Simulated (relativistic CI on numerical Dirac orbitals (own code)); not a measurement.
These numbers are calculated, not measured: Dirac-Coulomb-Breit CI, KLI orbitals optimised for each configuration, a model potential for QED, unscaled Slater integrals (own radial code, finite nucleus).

Configurations in the expansion (outside the closed core [Ne]): 3s2 3p6 3d10, 3s2 3p6 3d9 4s, 3s2 3p6 3d9 4p, 3s2 3p6 3d9 4d, 3s2 3p5 3d10 4s, 3s2 3p6 3d9 4f, 3s2 3p5 3d10 4p, 3s2 3p6 3d8 4s2, 3s2 3p5 3d10 4d, 3s2 3p6 3d8 4s 4p, 3s 3p6 3d10 4s, 3s2 3p6 3d9 5s, 3s2 3p5 3d10 4f, 3s2 3p6 3d8 4p2, 3s2 3p6 3d8 4s 4d, 3s2 3p6 3d9 5p, 3s2 3p5 3d9 4s2, 3s 3p6 3d10 4p, 3s2 3p6 3d8 4p 4d, 3s2 3p6 3d9 5d, 3s2 3p6 3d9 5f, 3s2 3p5 3d9 4s 4p, 3s2 3p6 3d9 5g, 3s2 3p6 3d8 4d2, 3s 3p6 3d10 4d, 3s2 3p5 3d9 4p2, 3s2 3p5 3d9 4s 4d, 3s 3p6 3d9 4s2, 3s 3p6 3d10 4f, 3s2 3p4 3d10 4s2, 3s2 3p5 3d10 5s, 3s2 3p6 3d9 6s, 3s2 3p5 3d9 4p 4d, 3s2 3p6 3d9 6p, 3s2 3p5 3d10 5p, 3s2 3p6 3d9 6d. Levels of other configurations are missing.

At this charge energies of transitions that change n are usually good to better than 1 %, and those within a shell (Δn = 0) to a few per cent.

Outline of the computed level scheme of Fr LX. Lowest level of each configuration: 3s2 3p6 3d10 1S_0 at 0.00 eV; 3s2 3p6 3d9 4s 3D_3 at 2363.65 eV; 3s2 3p6 3d9 4p 3P°_2 at 2493.86 eV; 3s2 3p6 3d9 4d 3P_1 at 2921.27 eV; 3s2 3p5 3d10 4s 3P°_2 at 2991.95 eV; 3s2 3p5 3d10 4p 3D_2 at 3122.63 eV; 3s2 3p6 3d9 4f 3P°_0 at 3166.65 eV.

Some strong electric-dipole decays among the lowest 45 levels: 3s2 3p5 3d10 4s 1P°_1 → 3s2 3p6 3d10 1S_0 (5.2e+13 s⁻¹); 3s2 3p6 3d9 4p 1P°_1 → 3s2 3p6 3d10 1S_0 (2.9e+13 s⁻¹); 3s2 3p6 3d9 4p 3D°_1 → 3s2 3p6 3d10 1S_0 (1.8e+13 s⁻¹); 3s2 3p5 3d10 4s 1P°_1 → 3s2 3p6 3d9 4s 1D_2 (3.6e+12 s⁻¹); 3s2 3p5 3d10 4s 3P°_2 → 3s2 3p6 3d9 4s 3D_3 (3.3e+12 s⁻¹); 3s2 3p5 3d10 4p 3P_1 → 3s2 3p6 3d9 4p 3P°_2 (2.7e+12 s⁻¹); 3s2 3p6 3d9 4d 3G_3 → 3s2 3p6 3d9 4p 3F°_2 (2.6e+12 s⁻¹); 3s2 3p6 3d9 4d 3G_4 → 3s2 3p6 3d9 4p 3F°_3 (2.6e+12 s⁻¹).

LS names give the leading component of a level, which can be under half, so a name can repeat, a term be missing and a line seem to break the LS rules.

The run behind this took 5.6 s on one thread (processor not recorded).
